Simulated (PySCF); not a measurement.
Work out the structure from these simulated measurements.

Formula: C3H9ClO3Sn.

* Polarisability: 101.9 au [PBE0/def2-SVPD]
* UV, first state: lowest singlet excitation: 4.64 eV (267 nm, f = 0.009) [TDDFT PBE0/def2-SVPD]
* UV, strongest line: among the 10 lowest singlet transitions: S5 at 5.51 eV (225 nm, f = 0.108) [TDDFT PBE0/def2-SVPD]
* Dipole: 0.41 D [PBE0/def2-SVPD]
* 1H NMR: chemical shifts (computed TMS as zero) by class: 4.06 (9 H) ppm [GIAO KT2/pcSseg-1 (def2-TZVP on Sn)]
* NMR, other nuclei: isotropic shieldings of nuclei other than C and H, by class: 231 (3 O), 939 (1 Cl) ppm [GIAO KT2/pcSseg-1 (def2-TZVP on Sn)]
* Rotational structure: rotational constants A, B, C: 1.024, 1.003, 0.874 GHz [PBE0-D3(BJ)/def2-SVP]
* 13C NMR: chemical shifts (computed TMS as zero) by class: 58.6 (3 C) ppm [GIAO KT2/pcSseg-1 (def2-TZVP on Sn)]

Electronic properties: PySCF, gas phase, density fitting. Levels stand in brackets. The structure is a single PBE0-D3(BJ)/def2-SVP conformer in the gas phase; no vibrational or solvent corrections. Atoms past krypton carry effective core potentials; spin–orbit coupling is left out. NMR values are class means; diastereotopic atoms form classes of their own.

Problem. What is the compound? Reason from the data.

Solution. 3 carbons fall into 1 class: carbon bonded to O and 3 H (58.6 ppm, 3 C). All hydrogens form one class (4.06 ppm): hydrogen on carbon. The other shieldings belong to: 231 ppm, oxygen bonded to C and Sn; 939 ppm, chlorine bonded to Sn. By its constants the optimised geometry is a nearly oblate symmetric top. Structure: SnCl(OMe)3, `C[O][Sn]([O]C)([O]C)[Cl]`. The assignments are read from this structure; whether some other isomer fits the data as well wasn't checked.

Wall-clock times with 17 atoms in the input: KT2/pcSseg-1 Sn:def2-TZVP NMR shielding, 2.4 min; TDDFT PBE0/def2-SVPD, 2.9 min; PBE0-D3(BJ)/def2-SVP geometry optimisation, 12 min. They ran on one thread of AMD EPYC. This isn't a like-for-like benchmark. The hosts were shared with other jobs, which can slow a run.
